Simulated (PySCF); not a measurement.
**How methods differ on the ionisation energy of Es(68+)**

Es(68+) [Ar] 3d10 4s2 4p1 [4p1/2^1, M_J = 1/2] → Es(69+) [Ar] 3d10 4s2, as a difference of total energies. Computed with PySCF 2.14 in an uncontracted even-tempered set (15 s from 14 bohr⁻², ratio 2.8; 14 p from 18 bohr⁻², ratio 2.8; 8 d from 31 bohr⁻², ratio 2.8; 4 f from 70 bohr⁻², ratio 3), with the two-component X2C-1e Hamiltonian. Correlated levels: [Ne] frozen; the 76 highest virtual spinors dropped. "Screened" scales the spin-orbit matrix elements by Boettger's factors to mimic the two-electron term; Breit and QED terms are absent.

```json
{"method": "GHF (spin-free)", "ionisation energy (eV)": "4993.2"}
{"method": "GMP2 (spin-free)", "ionisation energy (eV)": "4994.1"}
{"method": "GHF (screened spin-orbit)", "ionisation energy (eV)": "5340.3"}
{"method": "GMP2 (screened spin-orbit)", "ionisation energy (eV)": "5340.9"}
```

Breit and QED terms and the two-electron picture change are absent.

The spin-free rows lack the spin-orbit shift.

For comparison: 5350 ± 50 eV (theoretical estimate listed by NIST; NIST Atomic Spectra Database, ionization energies).
